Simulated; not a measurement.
A geometry optimisation was started from the structure below. H8O3Si3 (intended: SMILES O[SiH](O)[Si@H](O)[SiH3]), all coordinates scaled by 0.85.

```xyz
14

O     -1.2433    -1.2096     1.1762
Si    -1.1879    -0.5143    -0.1051
O     -2.4322     0.2169    -0.3184
Si     0.2709     0.7009    -0.1056
O      0.3291     1.3944    -1.3874
Si     1.8802    -0.2665     0.1636
H     -0.5395    -1.6708     1.1984
H     -1.0312    -1.3455    -1.0253
H     -2.4825     0.7474     0.3332
H      0.1230     1.5318     0.8163
H     -0.3763     1.8529    -1.4129
H      1.8236    -0.8632     1.2602
H      2.0191    -1.0996    -0.7575
H      2.8470     0.5254     0.1643
```
Charge 0, spin multiplicity 1.

Task: Where does a relaxation with B3LYP (VWN5)/def2-TZVP, restricted take it?

Result: After 18 energy evaluations the energy has fallen by 302.3 kcal/mol and the intended bonds are there. The end point (C1): minimum.

Final geometry:
```xyz
14

O     -1.5761    -1.4889     1.2694
Si    -1.5252    -0.6206    -0.1395
O     -2.9426     0.2175    -0.2515
Si     0.3454     0.8396    -0.1450
O      0.4769     1.6789    -1.5803
Si     2.3913    -0.2817     0.1657
H     -0.7643    -1.8361     1.6475
H     -1.5432    -1.5040    -1.3298
H     -3.2154     0.7406     0.5079
H      0.1684     1.7802     1.0050
H     -0.3078     2.1187    -1.9197
H      2.2938    -1.0745     1.4224
H      2.6645    -1.2247    -0.9470
H      3.5343     0.6550     0.2950
```

Bonds are judged by distance (1.2 times the sum of covalent radii, 1.32 for bridging hydrogen, 1.5 where pieces are held stiffly; atoms across a flat four-ring of two O, N, S or halogen bridges, and doubly bridged s-block atoms, are not joined).
